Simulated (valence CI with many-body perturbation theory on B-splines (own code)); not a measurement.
## Forbidden lines of Hs58+

Calculated by configuration interaction combined with many-body perturbation theory (CI+MBPT): four valence electrons over a frozen Dirac-Fock core [Kr] 4d10, radial functions for each j: 8 s, 8 p, 9 d, 9 f, 6 g, 3 h, 2 i, with the one-electron correlation potential Σ1 (screened to all orders), the two-electron term Σ2, the three-electron term Σ3, Breit, model QED; selected single and double excitations, second order for the rest (own B-spline code, finite nucleus).

The last digits are not significant, and no measured levels were compared; by estimate large intervals hold to a few tenths of a per cent, small ones and those within an open d or f shell to about a per cent. Core correlation moves these levels by up to 15000 cm⁻¹, and in measured spectra 5 to 20 % of such shifts remained as error; rates that hang on mixing are uncertain with them. Only levels of the ground parity were solved; by the run's estimate the other parity begins above the list, which can be wrong where configurations are misplaced. The start configuration was taken from a lighter ion of the sequence.

Lines 1 to 50 of 120 in falling wavelength, among levels below 869720 cm⁻¹, chosen from the decays that carry over 1 % of a level's rate. Wavelengths and rates use the calculated energies. Electric multipoles are in the length gauge, E1 and E2 with the static RPA response of the core. Weak lines are less certain than strong ones. Lines between different terms over intervals too small for the method are left out, as are lines whose strength nearly cancels. Branching is blank where the lifetime is uncertain.

Levels are named by their leading jj configuration (3d3/2^4 stands for four electrons in 3d with j = 3/2), which in mixed levels can hold well under half, so a name can repeat and another be missing. Letters in brackets count levels of one name in rising energy.

```
λ vac (nm)                      Upper                    Lower  Type   A (s⁻¹)  Branch %
      2173        (4f5/2^3 4f7/2) J=8      (4f5/2^3 4f7/2) J=7    M1  6.87e-01     100.0
      1455        (4f5/2^3 4f7/2) J=7  (4f5/2^3 4f7/2) J=6 [a]    M1  4.06e+00     100.0
     300.8    (4f5/2^3 4f7/2) J=3 [c]  (4f5/2^3 4f7/2) J=4 [c]    M1  3.74e+02       2.3
     193.0    (4f5/2^3 4f7/2) J=6 [a]  (4f5/2^3 4f7/2) J=5 [a]    M1  2.35e+03      98.9
     178.7              (4f5/2^4) J=2            (4f5/2^4) J=4    E2  4.10e-02     100.0
     174.5    (4f5/2^3 4f7/2) J=5 [b]  (4f5/2^3 4f7/2) J=6 [a]    M1  4.61e+02       1.2
     159.7    (4f5/2^3 4f7/2) J=2 [c]  (4f5/2^3 4f7/2) J=1 [b]    M1  3.24e+03       7.1
     143.2    (4f5/2^3 4f7/2) J=4 [b]  (4f5/2^3 4f7/2) J=3 [b]    M1  2.15e+03       8.3
     128.7    (4f5/2^3 4f7/2) J=5 [b]  (4f5/2^3 4f7/2) J=4 [a]    M1  2.30e+03       5.9
     122.3    (4f5/2^3 4f7/2) J=4 [b]  (4f5/2^3 4f7/2) J=3 [a]    M1  2.95e+02       1.1
     114.2    (4f5/2^3 4f7/2) J=5 [c]  (4f5/2^3 4f7/2) J=4 [b]    M1  2.80e+03       8.8
     113.3    (4f5/2^3 4f7/2) J=3 [c]  (4f5/2^3 4f7/2) J=4 [b]    M1  9.65e+02       6.0
     112.2    (4f5/2^3 4f7/2) J=4 [c]  (4f5/2^3 4f7/2) J=5 [b]    M1  2.08e+03       5.5
     111.2    (4f5/2^3 4f7/2) J=6 [b]  (4f5/2^3 4f7/2) J=5 [b]    M1  9.11e+02      22.3
     91.64    (4f5/2^3 4f7/2) J=5 [b]  (4f5/2^3 4f7/2) J=5 [a]    M1  1.97e+03       5.1
     89.47    (4f5/2^3 4f7/2) J=4 [b]  (4f5/2^3 4f7/2) J=4 [a]    M1  2.80e+02       1.1
     82.22    (4f5/2^3 4f7/2) J=5 [c]  (4f5/2^3 4f7/2) J=5 [b]    M1  1.42e+03       4.5
     80.09    (4f5/2^3 4f7/2) J=4 [c]  (4f5/2^3 4f7/2) J=3 [b]    M1  1.76e+04      46.4
     80.06              (4f5/2^4) J=0            (4f5/2^4) J=2    E2  9.86e+00     100.0
     71.24    (4f5/2^3 4f7/2) J=6 [b]      (4f5/2^3 4f7/2) J=7    M1  1.89e+03      46.2
     69.85    (4f5/2^3 4f7/2) J=4 [b]  (4f5/2^3 4f7/2) J=5 [a]    M1  8.65e+02       3.3
     69.64    (4f5/2^3 4f7/2) J=3 [c]  (4f5/2^3 4f7/2) J=2 [b]    M1  1.51e+03       9.4
     68.99    (4f5/2^3 4f7/2) J=2 [c]  (4f5/2^3 4f7/2) J=2 [b]    M1  3.69e+03       8.1
     67.92    (4f5/2^3 4f7/2) J=6 [b]  (4f5/2^3 4f7/2) J=6 [a]    M1  6.90e+02      16.9
     63.25    (4f5/2^3 4f7/2) J=3 [c]  (4f5/2^3 4f7/2) J=3 [b]    M1  4.18e+03      26.1
     62.32  (4f5/2^2 4f7/2^2) J=3 [b]  (4f5/2^3 4f7/2) J=3 [c]    M1  8.90e+03       2.6
     60.26    (4f5/2^3 4f7/2) J=3 [c]  (4f5/2^3 4f7/2) J=2 [a]    M1  4.66e+03      29.0
     59.95    (4f5/2^3 4f7/2) J=4 [c]  (4f5/2^3 4f7/2) J=4 [a]    M1  5.92e+03      15.6
     59.77    (4f5/2^3 4f7/2) J=2 [c]  (4f5/2^3 4f7/2) J=2 [a]    M1  2.22e+03       4.9
     58.81    (4f5/2^3 4f7/2) J=3 [c]  (4f5/2^3 4f7/2) J=3 [a]    M1  6.87e+02       4.3
     58.34    (4f5/2^3 4f7/2) J=2 [c]  (4f5/2^3 4f7/2) J=3 [a]    M1  1.88e+03       4.1
     55.89    (4f5/2^3 4f7/2) J=5 [c]  (4f5/2^3 4f7/2) J=6 [a]    M1  1.25e+03       3.9
     54.96  (4f5/2^2 4f7/2^2) J=5 [b]  (4f5/2^3 4f7/2) J=6 [b]    M1  6.70e+03          
     53.24  (4f5/2^2 4f7/2^2) J=4 [c]  (4f5/2^3 4f7/2) J=4 [c]    M1  3.31e+04       4.5
     51.62  (4f5/2^2 4f7/2^2) J=3 [b]  (4f5/2^3 4f7/2) J=4 [c]    M1  1.56e+04       4.6
     50.45    (4f5/2^3 4f7/2) J=4 [c]  (4f5/2^3 4f7/2) J=5 [a]    M1  4.07e+02       1.1
     50.24    (4f5/2^3 4f7/2) J=6 [b]  (4f5/2^3 4f7/2) J=5 [a]    M1  5.87e+02      14.4
     50.16    (4f5/2^3 4f7/2) J=5 [c]  (4f5/2^3 4f7/2) J=4 [a]    M1  3.13e+03       9.8
     49.98    (4f5/2^3 4f7/2) J=3 [c]  (4f5/2^3 4f7/2) J=4 [a]    M1  6.30e+02       3.9
     47.94  (4f5/2^2 4f7/2^2) J=0 [a]  (4f5/2^3 4f7/2) J=1 [b]    M1  3.03e+04      15.6
     44.56  (4f5/2^2 4f7/2^2) J=5 [a]  (4f5/2^3 4f7/2) J=5 [b]    M1  8.92e+04      11.9
     44.04  (4f5/2^2 4f7/2^2) J=4 [b]  (4f5/2^3 4f7/2) J=4 [b]    M1  3.52e+04       7.3
     43.34    (4f5/2^3 4f7/2) J=5 [c]  (4f5/2^3 4f7/2) J=5 [a]    M1  2.87e+03       9.0
     43.31  (4f5/2^2 4f7/2^2) J=6 [a]  (4f5/2^3 4f7/2) J=6 [a]    M1  8.42e+04       8.5
     41.32    (4f5/2^3 4f7/2) J=1 [b]            (4f5/2^4) J=0    M1  3.46e+05      92.9
     41.17  (4f5/2^2 4f7/2^2) J=4 [c]  (4f5/2^3 4f7/2) J=4 [b]    M1  1.44e+04       2.0
     41.17    (4f5/2^3 4f7/2) J=1 [a]            (4f5/2^4) J=2    M1  2.65e+05     100.0
     40.20  (4f5/2^2 4f7/2^2) J=3 [b]  (4f5/2^3 4f7/2) J=4 [b]    M1  6.29e+04      18.4
     39.58    (4f5/2^3 4f7/2) J=5 [a]            (4f5/2^4) J=4    M1  5.46e+05     100.0
     39.49  (4f5/2^2 4f7/2^2) J=2 [a]  (4f5/2^3 4f7/2) J=2 [b]    M1  8.40e+03       1.1
```

The run behind this took 4.2 min of wall time on one thread of Arm Neoverse V1. The host was shared with other jobs.
